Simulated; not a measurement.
U4+, 88 electrons, occupied as [Rn] 5f1 6d1 (not the ground configuration). Method: scalar-relativistic Kohn-Sham, HCTH/407, spin-polarised, spherical densities, point nucleus; open shells are filled with parallel spins first (spin-orbit coupling, left out, can overturn this in heavy ions); computed with a radial shooting solver on a logarithmic mesh with Libxc functionals.

Radial electron density D(r) = 4 pi r^2 rho(r):

```
   r/bohr * D(r) (the largest magnitude, 181, reaches the edge; | marks zero)
 0.002119 |                *
 0.002872 |                      *
 0.003862 |                            *
 0.005234 |                                   *
 0.007093 |                                       *
 0.009613 |                                       *
  0.01292 |                                     *
  0.01752 |                                  *
  0.02374 |                                       *
  0.03217 |                                                 *
  0.04326 |                                                      *
  0.05862 |                                               *
  0.07945 |                                           *
   0.1077 |                                                   *
   0.1448 |                                              *
   0.1962 |                                *
   0.2659 |                                    *
   0.3604 |                               *
   0.4845 |               *
   0.6566 |           *
   0.8899 |       *
    1.206 |   *
    1.622 |  *
    2.198 |*
    2.978 *
    4.036 *
    5.427 *
```

D(r) has 4 maxima, at r = 0.00859, 0.0422, 0.119, 0.293 bohr, and minima at 0.0172, 0.0745, 0.209 bohr, inside which lie 1.84, 10.82, 30.17 electrons.

Run time: the run behind this needed 0.51 s (wall time) on one thread (processor not recorded).
